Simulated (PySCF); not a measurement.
# Electron correlation in At (astatine, neutral)

[Xe] 4f14 5d10 6s1 6p6, 2S determinant (an excited configuration). Calculation: PySCF 2.14, in x2c-TZVPPall (11s7p6d3f, 83 functions); scalar relativity by spin-free X2C-1e. Frozen: [Kr] 4d10 4f14; 25 electrons correlated.

```csv
level,correlation energy (mhartree)
CCSD,-669.55
(T),-58.56
CCSD(T),-728.11
```

Diagnostics: T1 = 0.015, D1 = 0.0539, largest double amplitude 0.253.

Q: Is a single reference adequate?

A: Not fully. A double-excitation amplitude exceeds 0.15, a sign of near-degeneracy.

This basis was not built for core-valence correlation, so the inner-shell part is incomplete.
